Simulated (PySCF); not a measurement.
Isomers of C7H10, mass 94.078 u with the commonest isotopes. Level of theory: PBE0-D3(BJ)/def2-SVP geometry optimisation, gas phase in PySCF. One conformer each, none proved a minimum here; rigid rotors.

**Question.** Order these by dipole moment, largest first.
A. `[CH2:1]=[CH:2]/[CH:3]=[CH:4]\[CH2:5][CH:6]=[CH2:7]` with C1–C2–C3–C4 180°, C3–C4–C5–C6 -114°, C4–C5–C6–C7 -116°
B. `[CH:1]#[C:2][CH:3]1[CH2:4][CH2:5][CH2:6][CH2:7]1` with C2–C3–C4–C5 119°, C3–C4–C5–C6 29°, C4–C5–C6–C7 -43°, C5–C6–C7–C3 40° (cyclopentylacetylene)
C. `[CH2:1]=[C:2]1[CH:3]=[C:4]1[CH2:5][CH2:6][CH3:7]` with C3–C4–C5–C6 0°, C4–C5–C6–C7 180°

**Answer.** C (2.74 D), B (0.93 D), A (0.15 D).

**Question.** Order these by rotational constant A, smallest first.
A. `[CH2:1]=[C:2]1[CH:3]=[C:4]1[CH2:5][CH2:6][CH3:7]` with C3–C4–C5–C6 0°, C4–C5–C6–C7 180°
B. `[CH2:1]=[CH:2]/[CH:3]=[CH:4]\[CH2:5][CH:6]=[CH2:7]` with C1–C2–C3–C4 180°, C3–C4–C5–C6 -114°, C4–C5–C6–C7 -116°
C. `[CH:1]#[C:2][CH:3]1[CH2:4][CH2:5][CH2:6][CH2:7]1` with C2–C3–C4–C5 119°, C3–C4–C5–C6 29°, C4–C5–C6–C7 -43°, C5–C6–C7–C3 40°

**Answer.** C (5741 MHz), B (9255 MHz), A (9638 MHz).

**Question.** Order these by rotational constant C, smallest first.
A. `[CH2:1]=[CH:2]/[CH:3]=[CH:4]\[CH2:5][CH:6]=[CH2:7]` with C1–C2–C3–C4 180°, C3–C4–C5–C6 -114°, C4–C5–C6–C7 -116°
B. `[CH:1]#[C:2][CH:3]1[CH2:4][CH2:5][CH2:6][CH2:7]1` with C2–C3–C4–C5 119°, C3–C4–C5–C6 29°, C4–C5–C6–C7 -43°, C5–C6–C7–C3 40° (cyclopentylacetylene)
C. `[CH2:1]=[C:2]1[CH:3]=[C:4]1[CH2:5][CH2:6][CH3:7]` with C3–C4–C5–C6 0°, C4–C5–C6–C7 180°

**Answer.** A (981.6 MHz), C (1026 MHz), B (1580 MHz).

```json
{"SMILES": "C=C/C=C\\CC=C", "point group": "C1", "Ia (u·Å²)": "54.61", "Ib (u·Å²)": "491.21", "Ic (u·Å²)": "514.85", "κ": "-0.99", "μa (D)": "0.08", "μb (D)": "0.04", "μc (D)": "0.12"}
{"SMILES": "C#CC1CCCC1", "point group": "C1", "Ia (u·Å²)": "88.03", "Ib (u·Å²)": "274.09", "Ic (u·Å²)": "319.82", "κ": "-0.87", "μa (D)": "0.92", "μb (D)": "0.01", "μc (D)": "0.15"}
{"SMILES": "C=C1C=C1CCC", "point group": "Cs", "Ia (u·Å²)": "52.44", "Ib (u·Å²)": "449.30", "Ic (u·Å²)": "492.35", "κ": "-0.98", "μa (D)": "2.63", "μb (D)": "0.78", "μc (D)": "0.00"}
```

Cost: 3 timed runs behind this (PBE0-D3(BJ)/def2-SVP geometry optimisation; inputs of 17 atoms) took 39 to 61 s of wall time each, on one thread of Arm Neoverse V1 (where recorded). Some hosts were shared with other jobs.
